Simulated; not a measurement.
Born–Oppenheimer molecular dynamics of CH₉ClFNSi (14 atoms, charge 0, multiplicity 1). It starts from a rough guess of a transition structure, not a stationary point.

Computed with UKS PBE0/STO-3G.

```
ensemble                      : NVE (velocity Verlet)
time step                     : 0.5 fs
steps asked                   : 150
starting velocities drawn for : 100 K
seed                          : 568364
```

Frames 5 fs apart, positions in Å, forces in eV/Å.

Velocities at 15.0 fs (Å/ps):

```
Si 4.77 -2.54 6.61
Cl -2.05 6.40 0.33
H 3.31 -20.20 18.24
H 11.61 32.58 -5.02
C -4.82 -1.93 0.72
H -22.59 21.67 -4.97
F 2.61 -6.83 -6.42
H -8.86 53.53 51.01
N 1.65 -8.91 -7.33
H -4.99 -11.61 2.11
H 0.11 3.68 -3.78
H 7.47 -3.96 -3.46
H -22.72 33.94 -25.11
H -38.94 11.31 -10.58
```

```xyz
14
Properties=species:S:1:pos:R:3:forces:R:3 time_fs=15.0 energy_less_start_eV=-0.924 T=690
Si -1.039 -0.031 -1.097 0.03 0.48 0.52
Cl 0.076 -2.015 -0.399 -0.35 0.88 0.12
H -1.290 -0.751 -2.395 0.24 0.36 1.11
H -2.354 0.624 -0.907 0.39 -0.48 -0.05
C 0.247 1.289 -1.518 1.29 -0.80 0.11
H -0.064 -0.096 1.498 -2.22 1.71 -1.27
F -0.842 0.425 0.755 0.72 -1.31 -0.22
H 0.777 -1.463 1.381 0.14 -1.17 -1.39
N 0.712 -0.743 2.138 3.43 -0.44 2.34
H -0.052 2.022 -2.275 -0.17 -0.16 0.04
H 0.561 1.828 -0.609 -0.30 0.03 -0.28
H 1.172 0.777 -1.881 -0.70 0.49 0.03
H 0.510 -1.299 3.029 -0.33 0.94 -0.72
H 1.728 -0.347 2.274 -2.16 -0.54 -0.36
14
Properties=species:S:1:pos:R:3:forces:R:3 time_fs=20.0 energy_less_start_eV=-0.849 T=645
Si -1.015 -0.042 -1.063 0.52 0.88 0.61
Cl 0.064 -1.980 -0.397 -0.09 0.17 0.05
H -1.266 -0.812 -2.225 -0.34 -0.28 -0.83
H -2.249 0.713 -0.925 -0.29 -0.44 0.21
C 0.238 1.270 -1.514 -0.10 0.07 -0.18
H -0.237 0.037 1.428 3.16 -2.60 2.28
F -0.831 0.389 0.721 -2.94 1.71 -2.11
H 0.771 -1.544 1.270 -0.12 1.75 2.07
N 0.721 -0.768 2.118 -2.22 -0.89 -2.46
H -0.112 1.968 -2.283 -0.20 -0.19 0.11
H 0.531 1.855 -0.645 -0.06 0.18 0.21
H 1.130 0.813 -1.891 0.92 -0.35 -0.43
H 0.341 -1.150 3.013 0.66 -0.08 -0.10
H 1.591 -0.247 2.236 1.10 0.06 0.56
14
Properties=species:S:1:pos:R:3:forces:R:3 time_fs=25.0 energy_less_start_eV=-0.771 T=593
Si -0.989 -0.046 -1.024 -0.94 0.70 -0.14
Cl 0.053 -1.944 -0.394 1.14 -1.10 1.11
H -1.302 -0.898 -2.175 -0.07 0.56 0.01
H -2.214 0.710 -0.917 -0.66 -0.05 -0.31
C 0.238 1.248 -1.514 1.48 0.02 -1.05
H -0.025 -0.183 1.546 -2.65 2.33 -2.70
F -0.841 0.363 0.675 0.70 -0.88 1.80
H 0.756 -1.532 1.285 0.05 -0.53 -0.31
N 0.708 -0.784 2.083 1.98 0.22 1.81
H -0.213 1.883 -2.279 0.05 0.09 -0.15
H 0.480 1.905 -0.664 0.07 -0.29 -0.23
H 1.182 0.832 -1.951 -0.77 0.49 0.53
H 0.289 -1.044 3.000 0.13 -0.69 0.03
H 1.576 -0.202 2.276 -0.52 -0.87 -0.41
14
Properties=species:S:1:pos:R:3:forces:R:3 time_fs=30.0 energy_less_start_eV=-0.742 T=572
Si -0.970 -0.044 -0.990 -2.51 -0.24 -4.08
Cl 0.048 -1.915 -0.384 0.79 -1.44 0.29
H -1.356 -0.877 -2.150 0.33 0.58 0.20
H -2.286 0.676 -0.946 0.84 -0.31 0.42
C 0.254 1.230 -1.532 -1.34 0.86 -0.20
H -0.158 -0.101 1.261 2.28 -1.41 2.58
F -0.846 0.331 0.651 -1.89 1.72 1.33
H 0.761 -1.588 1.304 0.33 0.53 1.00
N 0.702 -0.795 2.062 -0.30 1.14 0.22
H -0.297 1.803 -2.290 0.48 0.07 -0.01
H 0.450 1.914 -0.709 0.24 0.21 0.13
H 1.176 0.903 -1.951 1.04 -0.55 -0.46
H 0.270 -1.076 2.993 0.52 -0.13 -1.00
H 1.602 -0.261 2.278 -0.79 -1.04 -0.43
14
Properties=species:S:1:pos:R:3:forces:R:3 time_fs=35.0 energy_less_start_eV=-0.688 T=537
Si -0.969 -0.043 -0.984 -0.70 0.43 -2.18
Cl 0.049 -1.897 -0.372 0.93 -1.89 0.08
H -1.349 -0.761 -2.131 0.12 -0.83 -1.21
H -2.239 0.603 -0.902 -0.81 0.75 0.15
C 0.261 1.224 -1.557 1.04 0.38 -0.27
H -0.001 -0.159 1.353 -2.15 1.10 -1.02
F -0.869 0.315 0.647 1.35 0.07 3.75
H 0.829 -1.629 1.415 -0.38 -0.30 -1.18
N 0.693 -0.795 2.045 0.94 -0.86 0.43
H -0.289 1.760 -2.329 0.28 0.40 -0.35
H 0.467 1.945 -0.750 0.01 -0.11 -0.25
H 1.251 0.907 -1.982 -1.19 -0.01 0.44
H 0.293 -1.170 2.910 -0.56 0.10 1.11
H 1.622 -0.418 2.227 1.11 0.77 0.51
14
Properties=species:S:1:pos:R:3:forces:R:3 time_fs=40.0 energy_less_start_eV=-0.929 T=694
Si -0.978 -0.039 -1.001 -1.54 0.39 -3.25
Cl 0.056 -1.890 -0.360 0.42 -1.65 -0.68
H -1.297 -0.765 -2.288 0.25 0.43 1.12
H -2.293 0.648 -0.826 0.54 -0.37 -0.36
C 0.273 1.230 -1.586 -1.38 0.89 -0.04
H -0.108 -0.081 1.371 0.14 -0.40 -0.22
F -0.886 0.306 0.682 0.20 0.76 2.31
H 0.814 -1.667 1.349 -0.69 1.49 0.47
N 0.703 -0.809 2.042 2.48 -1.20 1.56
H -0.202 1.780 -2.415 0.15 -0.14 0.22
H 0.496 1.972 -0.822 0.13 0.14 0.24
H 1.197 0.861 -1.969 1.02 -0.75 -0.29
H 0.273 -1.216 2.944 0.76 0.74 -0.94
H 1.744 -0.501 2.259 -2.48 -0.33 -0.14
14
Properties=species:S:1:pos:R:3:forces:R:3 time_fs=45.0 energy_less_start_eV=-1.075 T=788
Si -0.998 -0.031 -1.042 0.26 1.42 0.07
Cl 0.066 -1.895 -0.352 -0.01 -0.99 -0.86
H -1.205 -0.719 -2.272 -0.42 -0.51 -0.49
H -2.277 0.638 -0.829 -0.15 -0.24 -0.40
C 0.275 1.247 -1.617 1.13 -0.65 0.15
H -0.126 -0.070 1.419 0.36 -0.22 -0.16
F -0.908 0.310 0.736 0.26 0.38 0.83
H 0.686 -1.527 1.292 0.38 -1.39 -0.92
N 0.740 -0.840 2.062 -2.97 1.66 0.01
H -0.094 1.793 -2.486 -0.25 -0.03 -0.15
H 0.548 2.006 -0.866 -0.01 -0.36 -0.10
H 1.212 0.718 -1.958 -0.96 0.69 0.50
H 0.327 -1.168 2.923 -0.91 -0.92 1.26
H 1.646 -0.548 2.308 3.29 1.15 0.27
14
Properties=species:S:1:pos:R:3:forces:R:3 time_fs=50.0 energy_less_start_eV=-0.657 T=521
Si -1.017 -0.012 -1.084 0.53 1.61 1.79
Cl 0.076 -1.907 -0.350 0.22 -1.11 -0.64
H -1.187 -0.765 -2.316 -0.13 -0.17 0.22
H -2.309 0.584 -0.924 -0.69 0.21 -0.27
C 0.286 1.257 -1.646 -1.09 -0.35 0.24
H 0.039 -0.118 1.566 -1.74 1.11 -1.15
F -0.936 0.322 0.792 1.41 -0.68 -0.79
H 0.636 -1.564 1.158 0.72 0.67 1.63
N 0.761 -0.853 2.096 1.56 -0.52 1.05
H -0.026 1.783 -2.559 -0.02 -0.17 0.24
H 0.602 1.989 -0.908 -0.15 0.21 0.29
H 1.138 0.657 -1.883 1.17 -0.34 -0.49
H 0.305 -1.238 3.000 0.90 0.50 -1.44
H 1.791 -0.500 2.328 -2.68 -0.97 -0.69
14
Properties=species:S:1:pos:R:3:forces:R:3 time_fs=55.0 energy_less_start_eV=-0.769 T=592
Si -1.032 0.020 -1.113 -0.54 -0.86 -0.01
Cl 0.087 -1.925 -0.352 -0.40 0.19 -0.71
H -1.206 -0.845 -2.329 0.08 0.81 0.81
H -2.441 0.556 -1.064 1.28 -0.22 0.63
C 0.290 1.254 -1.669 1.11 -1.23 0.71
H -0.135 0.016 1.466 0.77 -1.36 0.31
F -0.948 0.328 0.840 -0.44 0.58 -1.53
H 0.735 -1.546 1.283 0.11 0.41 0.79
N 0.785 -0.866 2.134 -3.29 0.82 -3.44
H 0.023 1.751 -2.603 -0.17 0.10 0.04
H 0.614 1.990 -0.915 -0.37 -0.08 -0.28
H 1.187 0.611 -1.876 -0.71 0.79 0.01
H 0.382 -1.289 2.950 -0.34 -0.81 1.77
H 1.707 -0.544 2.269 2.92 0.86 0.88
14
Properties=species:S:1:pos:R:3:forces:R:3 time_fs=60.0 energy_less_start_eV=-0.704 T=550
Si -1.048 0.046 -1.137 2.17 -0.97 2.74
Cl 0.096 -1.942 -0.360 -0.34 0.48 -0.41
H -1.218 -0.802 -2.226 -0.20 -0.80 -1.51
H -2.372 0.516 -1.071 -1.01 0.92 0.70
C 0.304 1.232 -1.680 -0.92 0.31 0.13
H -0.158 -0.130 1.435 -0.02 0.02 0.22
F -0.964 0.340 0.868 0.26 -0.23 -1.81
H 0.882 -1.650 1.360 -0.65 1.63 1.10
N 0.780 -0.849 2.156 1.62 -1.94 -0.14
H 0.037 1.730 -2.620 -0.21 -0.01 0.14
H 0.554 1.996 -0.951 0.02 0.24 0.24
H 1.190 0.666 -1.890 0.83 -0.54 -0.07
H 0.494 -1.391 3.052 0.30 1.02 -1.20
H 1.813 -0.541 2.330 -1.85 -0.12 -0.13
14
Properties=species:S:1:pos:R:3:forces:R:3 time_fs=65.0 energy_less_start_eV=-0.578 T=469
Si -1.052 0.062 -1.143 -0.19 -2.03 1.67
Cl 0.102 -1.957 -0.369 -0.25 0.65 -0.11
H -1.264 -0.838 -2.334 -0.09 0.95 0.96
H -2.412 0.636 -0.934 0.89 -0.05 -0.23
C 0.311 1.213 -1.687 0.44 0.60 0.14
H -0.156 -0.265 1.475 -1.22 1.86 -0.44
F -0.978 0.348 0.872 1.65 -1.68 -1.24
H 0.896 -1.650 1.385 -0.34 1.67 0.91
N 0.789 -0.844 2.184 0.10 -2.18 -2.58
H 0.004 1.710 -2.617 0.02 -0.15 -0.03
H 0.490 2.026 -0.963 0.18 -0.38 -0.14
H 1.266 0.676 -1.897 -0.79 0.37 0.31
H 0.602 -1.363 3.042 -1.13 -0.60 1.24
H 1.734 -0.484 2.384 0.73 0.97 -0.46
14
Properties=species:S:1:pos:R:3:forces:R:3 time_fs=70.0 energy_less_start_eV=-0.756 T=582
Si -1.053 0.063 -1.133 0.86 -1.22 2.00
Cl 0.106 -1.967 -0.380 -0.79 1.25 -0.59
H -1.341 -0.722 -2.304 -0.37 -0.17 -0.16
H -2.313 0.768 -0.831 0.41 -0.25 -0.35
C 0.317 1.205 -1.691 -1.01 0.38 0.44
H -0.328 -0.090 1.468 2.79 -1.76 1.88
F -0.977 0.341 0.859 -1.74 1.09 -2.59
H 0.864 -1.528 1.355 0.15 0.32 0.91
N 0.799 -0.855 2.204 -1.54 0.63 -0.74
H -0.026 1.663 -2.621 0.17 0.03 -0.20
H 0.468 2.008 -0.979 0.20 0.36 0.28
H 1.260 0.712 -1.858 0.46 -0.43 -0.17
H 0.542 -1.353 3.103 0.54 0.27 -0.83
H 1.683 -0.306 2.333 -0.15 -0.51 0.12
```

Of the whole run (75 fs, mean temperature of the second half 519 K): The conserved energy stayed within 1.1 meV per atom of its start (net change -0.53 meV per atom), so the integration is sound. The system heated up, since it started high on the potential surface and ran downhill. A run of 0.075 ps of so small a system gives no equilibrium averages. The orbitals stay closed-shell, which can raise the energy where a bond breaks towards radicals; this wasn't checked here. Limits of this set-up: minimal basis.

Run time: 14 min on 1 thread of Intel(R) Xeon(R) Platinum 8259CL CPU @ 2.50GHz (Skylake/Cascade Lake) (shared host), peak memory 0.18 GiB.
